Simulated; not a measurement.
Values are calculated unless marked as measured or tabulated.
Problem. The mean radii <r> (bohr) of the occupied orbitals of an atom or ion are listed with their occupations. Code: a radial shooting solver on a logarithmic mesh with Libxc functionals. Model: Dirac Kohn-Sham, PBE, spin-unpolarised, spherical densities, finite nucleus; Fermi nuclear charge, rms radius of each element as measured or else 0.836 A^(1/3) + 0.57 fm.

orbital  occ.      <r>
1s1/2       2  0.01070
2s1/2       2  0.04394
2p1/2       2  0.03454
2p3/2       4  0.04705
3s1/2       2   0.1157
3p1/2       2   0.1074
3p3/2       4   0.1297
3d3/2       4   0.1108
3d5/2       6   0.1170
4s1/2       1   0.2481
4p1/2       2   0.2439
4p3/2       4   0.2849
4d3/2       4   0.2767
4d5/2       6   0.2879
4f5/2       6   0.2675
4f7/2       8   0.2727
5s1/2       2   0.4939
5p1/2       2   0.5039
5p3/2       4   0.5866
5d3/2       4   0.6263
5d5/2       6   0.6524
6s1/2       2    1.040
6p1/2       2    1.125
5f5/2       6   0.7922
5f7/2       8   0.8121
6p3/2       4    1.366
6d3/2       2    1.884
7s1/2       2    2.637
6d5/2       3    2.020

Name the element and its charge. Open shells, if any, are shared by 2j + 1.

Solution. Z = 107, bohrium, charge +1: Bh+ in [Ar] 3d10 4s1 4p6 4d10 4f14 5s2 5p6 5d10 5f14 6s2 6p6 6d5 7s2. The 1s radius gives Z: for a bare nucleus <r> = (2 gamma + 1)/(2Z) with gamma = sqrt(1 - (Z/c)^2), 0.01051 bohr for Z = 107, and screening makes it slightly larger (0.01070 here). The occupations add up to 106, and the charge is Z minus that.

Time and hardware: the calculation behind this needed 0.28 s (wall time) on one thread (processor not recorded).
